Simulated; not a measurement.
Steps of a relaxation of C$_{2}$H$_{6}$OSSi, SMILES `CC1(O)[SiH2]S1` with RKS PBE0-D4/def2-TZVP.

```sh
$ dft run in.yaml --threads 4 --pin off --events-out ev --progress --plain --max-ram 10444MiB
```

```yaml
crystal:
  periodic: [false, false, false]
  atoms:
    - {symbol: C, position_ang: [-1.368755, -0.183163, 0.529587]}
    - {symbol: C, position_ang: [0.094244, 0.148982, 0.345267]}
    - {symbol: O, position_ang: [0.426901, 1.224264, 1.154396]}
    - {symbol: Si, position_ang: [1.020874, -0.262490, -1.247394]}
    - {symbol: S, position_ang: [1.280172, -1.404782, 0.527390]}
    - {symbol: H, position_ang: [-1.577090, -0.411434, 1.595194]}
    - {symbol: H, position_ang: [-1.671179, -1.048643, -0.087351]}
    - {symbol: H, position_ang: [-1.979899, 0.697673, 0.241991]}
    - {symbol: H, position_ang: [1.379561, 1.408944, 1.047887]}
    - {symbol: H, position_ang: [0.332713, -0.891640, -2.425623]}
    - {symbol: H, position_ang: [2.127857, 0.665289, -1.660743]}
basis:
  gaussian: {orbitals: def2-TZVP}
hamiltonian: {xc: pbe0, dispersion: d4}
relax: {f_tol: 0.005, max_steps: 150}
```

Positions (Å) and forces (eV/Å) along the path, 10 of 10 steps:

```xyz
11
step=1 energy=-22922.2495 eV
C    -1.369   -0.183    0.530   -0.158    0.003    0.107
C     0.094    0.149    0.345    0.097   -0.313   -0.283
O     0.427    1.224    1.154    0.646   -0.170   -0.271
Si    1.021   -0.262   -1.247   -0.080   -0.123    0.515
S     1.280   -1.405    0.527   -0.333    0.664   -0.472
H    -1.577   -0.411    1.595    0.102    0.092   -0.509
H    -1.671   -1.049   -0.087    0.178    0.414    0.288
H    -1.980    0.698    0.242    0.303   -0.419    0.123
H     1.380    1.409    1.048   -0.666   -0.088    0.115
H     0.333   -0.892   -2.426    0.146    0.155    0.286
H     2.128    0.665   -1.661   -0.235   -0.215    0.100
11
step=2 energy=-22922.2988 eV
C    -1.362   -0.183    0.528   -0.043    0.038    0.004
C     0.090    0.154    0.332    0.140   -0.276   -0.087
O     0.427    1.217    1.147    0.194   -0.018   -0.104
Si    1.015   -0.262   -1.241   -0.060   -0.012    0.234
S     1.266   -1.384    0.515   -0.162    0.248   -0.134
H    -1.562   -0.412    1.582    0.042    0.028   -0.149
H    -1.656   -1.040   -0.083    0.038    0.112    0.077
H    -1.972    0.686    0.244    0.077   -0.126    0.038
H     1.370    1.401    1.047   -0.190    0.004    0.051
H     0.329   -0.882   -2.405    0.033    0.047    0.060
H     2.121    0.647   -1.646   -0.068   -0.044    0.011
11
step=3 energy=-22922.3059 eV
C    -1.356   -0.183    0.523    0.005    0.004    0.014
C     0.095    0.143    0.335    0.056   -0.108   -0.069
O     0.428    1.216    1.139    0.002    0.016    0.042
Si    1.012   -0.266   -1.230   -0.019    0.033   -0.032
S     1.259   -1.382    0.518   -0.053    0.059    0.028
H    -1.556   -0.414    1.571   -0.015   -0.010    0.028
H    -1.651   -1.035   -0.087   -0.010   -0.021   -0.012
H    -1.959    0.683    0.241   -0.005    0.015   -0.005
H     1.366    1.406    1.043    0.025    0.026    0.012
H     0.321   -0.872   -2.392   -0.004   -0.018   -0.008
H     2.106    0.647   -1.641    0.020    0.002    0.002
11
step=4 energy=-22922.3068 eV
C    -1.355   -0.184    0.524   -0.018    0.019   -0.008
C     0.096    0.142    0.333    0.018   -0.083    0.010
O     0.429    1.213    1.142    0.001    0.047    0.020
Si    1.011   -0.263   -1.234    0.006    0.008   -0.039
S     1.254   -1.376    0.518   -0.007    0.010    0.006
H    -1.556   -0.415    1.573    0.003   -0.003    0.008
H    -1.652   -1.035   -0.087   -0.003   -0.007   -0.004
H    -1.958    0.683    0.242   -0.008    0.005    0.000
H     1.366    1.408    1.046    0.006    0.007    0.007
H     0.322   -0.876   -2.394    0.001   -0.002   -0.002
H     2.110    0.645   -1.642    0.002   -0.001    0.000
11
step=5 energy=-22922.3069 eV
C    -1.356   -0.184    0.526   -0.009    0.009   -0.013
C     0.096    0.138    0.336    0.028   -0.050   -0.049
O     0.429    1.212    1.143    0.004    0.027    0.021
Si    1.010   -0.260   -1.237   -0.016    0.028   -0.022
S     1.253   -1.375    0.513    0.007   -0.014    0.040
H    -1.561   -0.400    1.577    0.008   -0.004    0.016
H    -1.651   -1.044   -0.073   -0.002   -0.008   -0.013
H    -1.957    0.679    0.229   -0.017    0.014    0.003
H     1.367    1.403    1.052    0.004    0.003    0.003
H     0.326   -0.872   -2.401   -0.006   -0.005    0.005
H     2.110    0.647   -1.644   -0.002    0.001    0.008
11
step=6 energy=-22922.3072 eV
C    -1.356   -0.184    0.524   -0.010    0.001    0.002
C     0.097    0.138    0.335    0.000   -0.013   -0.002
O     0.429    1.213    1.142    0.001    0.017    0.004
Si    1.010   -0.261   -1.237    0.006    0.002   -0.010
S     1.254   -1.374    0.517    0.000    0.000    0.002
H    -1.557   -0.412    1.574    0.002   -0.001   -0.004
H    -1.654   -1.037   -0.084    0.000    0.003    0.001
H    -1.958    0.683    0.240    0.005   -0.003    0.003
H     1.366    1.408    1.050   -0.001   -0.005    0.002
H     0.323   -0.877   -2.397    0.001    0.001    0.003
H     2.111    0.646   -1.643   -0.003   -0.002   -0.001
11
step=7 energy=-22922.3072 eV
C    -1.356   -0.184    0.524   -0.003    0.000    0.002
C     0.097    0.138    0.334   -0.002   -0.004    0.004
O     0.428    1.215    1.141   -0.002    0.007   -0.001
Si    1.010   -0.261   -1.237    0.002    0.000   -0.002
S     1.254   -1.373    0.518    0.000    0.003   -0.001
H    -1.556   -0.415    1.573    0.000   -0.001   -0.003
H    -1.654   -1.035   -0.086    0.000    0.002    0.000
H    -1.957    0.684    0.242    0.003   -0.001    0.001
H     1.366    1.408    1.051    0.000   -0.005    0.001
H     0.324   -0.879   -2.397    0.001    0.000    0.000
H     2.111    0.646   -1.644   -0.001   -0.001   -0.001
11
step=8 energy=-22922.3072 eV
C    -1.356   -0.184    0.524    0.006   -0.003    0.001
C     0.097    0.139    0.334   -0.003    0.004    0.002
O     0.427    1.217    1.139    0.001    0.000   -0.002
Si    1.010   -0.261   -1.238   -0.001   -0.001    0.003
S     1.255   -1.370    0.520   -0.001    0.001   -0.001
H    -1.555   -0.419    1.572   -0.001    0.000    0.000
H    -1.656   -1.033   -0.089   -0.001    0.001    0.000
H    -1.957    0.686    0.246    0.000    0.001   -0.001
H     1.367    1.404    1.055   -0.001   -0.003    0.000
H     0.324   -0.882   -2.396    0.000   -0.001   -0.001
H     2.110    0.645   -1.646    0.000    0.001   -0.001
11
step=9 energy=-22922.3072 eV rejected
C    -1.356   -0.183    0.523   -0.001    0.001    0.004
C     0.097    0.139    0.334    0.005   -0.005    0.001
O     0.427    1.218    1.138   -0.002    0.003   -0.001
Si    1.009   -0.261   -1.238    0.004   -0.001    0.006
S     1.256   -1.368    0.520   -0.002    0.004   -0.005
H    -1.556   -0.417    1.572   -0.001    0.000    0.001
H    -1.655   -1.033   -0.089    0.000    0.001   -0.001
H    -1.957    0.686    0.244   -0.001    0.000    0.000
H     1.368    1.400    1.061   -0.003   -0.004   -0.003
H     0.325   -0.886   -2.395   -0.003    0.001    0.000
H     2.107    0.648   -1.649    0.004    0.000   -0.001
11
step=10 energy=-22922.3072 eV
C    -1.356   -0.184    0.524    0.000    0.001    0.000
C     0.097    0.139    0.333   -0.001   -0.001    0.000
O     0.427    1.218    1.138    0.001    0.003    0.002
Si    1.010   -0.261   -1.238   -0.001    0.000   -0.001
S     1.255   -1.369    0.520    0.002   -0.002   -0.001
H    -1.556   -0.419    1.572    0.000    0.000    0.000
H    -1.656   -1.033   -0.090    0.000    0.000    0.000
H    -1.957    0.686    0.246    0.000    0.000    0.000
H     1.367    1.402    1.058   -0.001   -0.001    0.000
H     0.324   -0.883   -2.395    0.000   -0.001    0.000
H     2.109    0.646   -1.648    0.000    0.000    0.000
```

It took 32 s on 4 threads of an Arm Neoverse V2 on a shared host, with 0.56 GiB of host memory at the peak.
